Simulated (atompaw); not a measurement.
Cutoff test, Pb, PAW (atompaw)

atompaw 4.2.0.5 input, output lines left out:

```
Pb 82
GGA-PBE scalarrelativistic loggrid 2001 logderivrange -4 5 226
6 6 5 4 0 0
6 0 1.5
6 1 2.5
0 0 0
c
c
c
c
c
v
c
c
c
c
v
c
c
v
c
2
1.70 1.60 1.50 1.15
y
0.35
n
y
1.05
n
y
2.05
n
custom polynom2 7 10 vanderbiltortho sinc
bessel
1.70
1.70
1.25
1.25
1.70
1.70
```

The pseudo-atom Hamiltonian at the reference potential is diagonalised in spherical Bessel functions j_l(qr) that vanish at 20 bohr, with q² up to the cutoff. All-electron valence levels (Ry): 6s -0.9267, 6p -0.2843, 5d -1.6202.

Question: How do the lowest levels (Ry) of each channel move with the cutoff, and are there ghosts?

Answer:

```
cutoff (Ry)     s #1     s #2     p #1     p #2    p #3     d #1    d #2    f #1  Σ f·Δε (mRy)
          8  -4.6081  -0.7046  -3.2880  -0.0994  0.0452  -0.1537  0.0591  0.1033       15459.0
         18  -7.7538  -0.9254  -6.0175  -0.2603  0.0226  -1.4065  0.0455  0.1033        2197.6
         35  -7.8709  -0.9267  -6.3878  -0.2821  0.0207  -1.6181  0.0438  0.1033          25.2
         55  -7.9421  -0.9267  -6.3900  -0.2831  0.0206  -1.6187  0.0438  0.1033          16.6
         90  -7.9539  -0.9267  -6.3911  -0.2834  0.0206  -1.6191  0.0438  0.1033          11.8
        140  -7.9568  -0.9267  -6.3916  -0.2836  0.0206  -1.6197  0.0438  0.1033           6.1
        230  -7.9577  -0.9267  -6.3930  -0.2840  0.0206  -1.6200  0.0438  0.1033           1.9
        400  -7.9579  -0.9267  -6.3936  -0.2842  0.0205  -1.6201  0.0438  0.1033           0.0
```

Result: ghost states, extra bound levels that the all-electron valence spectrum of the same l lacks: s at -108.3 eV, p at -87.0 eV (a true bound ghost makes a file unfit for plane-wave use); 10 mRy is reached at 120 Ry and 1 mRy at 300 Ry.

The atompaw run behind this took 14 s on one thread (processor not recorded).
